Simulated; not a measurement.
Reaction (isomerisation): `CC[SiH]1CO1` → `C[SiH2]CC=O`

Gas-phase electronic energies from the program, PBE0-D4/def2-TZVP geometries. CCSD(T)/CBS is the MP2 limit (def2-TZVPP, def2-QZVPP) plus CCSD(T) − MP2 in def2-TZVPP, frozen cores. DFT in def2-TZVPP. Each species was taken in one conformer, which may not be the lowest.

`CC[SiH]1CO1`:

```xyz
13

C     0.229    0.104    1.994
C     0.175   -0.727    0.711
Si   -0.607    0.182   -0.708
C     0.034    0.180   -2.396
O     0.309    1.322   -1.501
H     0.673   -0.464    2.815
H    -0.770    0.414    2.313
H     0.826    1.008    1.856
H     1.180   -1.029    0.401
H    -0.391   -1.651    0.878
H    -2.014    0.571   -0.441
H    -0.580    0.454   -3.252
H     0.935   -0.365   -2.670
```

`C[SiH2]CC=O`:

Z-matrix (Å, degrees):
```
C
Si 1 1.866
H 1 1.091 2 110.2
H 1 1.092 2 110.6 3 -120.1
H 1 1.093 2 111.0 3 120.2
C 2 1.892 1 112.1 3 -63.1
H 2 1.491 1 110.0 3 178.7
H 2 1.486 1 111.5 3 59.3
C 6 1.496 2 114.0 1 63.4
H 6 1.098 2 110.9 1 -58.6
H 6 1.098 2 111.0 1 -174.1
O 9 1.202 6 124.3 2 -3.5
H 9 1.112 6 115.9 2 176.7
```

Question: Is it downhill or uphill in electronic energy at CCSD(T)/CBS, and by how much? (Best estimate.)

Answer: Computed: Downhill: ΔE = -5.6 kcal/mol.

Question: What do these levels give: PBE0-D4, PBE, r2SCAN0, CCSD/def2-SVP, HF/def2-QZVPP, CCSD/CBS(def2)? (Best estimate.)

Answer: The calculation gave: PBE0-D4 -5.3, PBE -5.1, r2SCAN0 -4.9, CCSD/def2-SVP -15.8, HF/def2-QZVPP -12.5, CCSD/CBS(def2) -5.8 kcal/mol.

Largest T1 diagnostic among the species: 0.013.

At CCSD(T), def2-SVP lies −10.4 kcal/mol from the extrapolated value and def2-TZVPP −1.4 kcal/mol. In def2-TZVPP, CCSD(T) changes the Hartree–Fock value by +6.0 kcal/mol (the triples alone add +0.3 kcal/mol) and MP2 changes it by +8.0 kcal/mol. Leaving LDA and LC-ωPBE aside and taking each functional with its dispersion term where it has one, the values, not all of them listed here, spread over 3.6 kcal/mol, from BLYP-D4 to PBE-QIDH. LDA lies +3.1 kcal/mol from PBE without D4.

Wall times of runs on species here (13 atoms): BLYP-D4/def2-TZVPP single point (2 runs), 2.2 to 2.6 s each; LC-wPBE/def2-TZVPP single point (2 runs), 2.8 to 3 s each; CCSD(T)/def2-SVP single point (2 runs), 6.5 to 7 s each; MP2/def2-QZVPP single point (2 runs), 30 to 34 s each; PBE0-D4/def2-TZVP vibrational analysis (2 runs), 3.1 to 3.2 min each; CCSD(T)/def2-TZVPP single point (2 runs), 3.6 to 3.9 min each. They ran on 4 threads of Arm Neoverse V1. The hosts were shared with other jobs. The program was a development build.
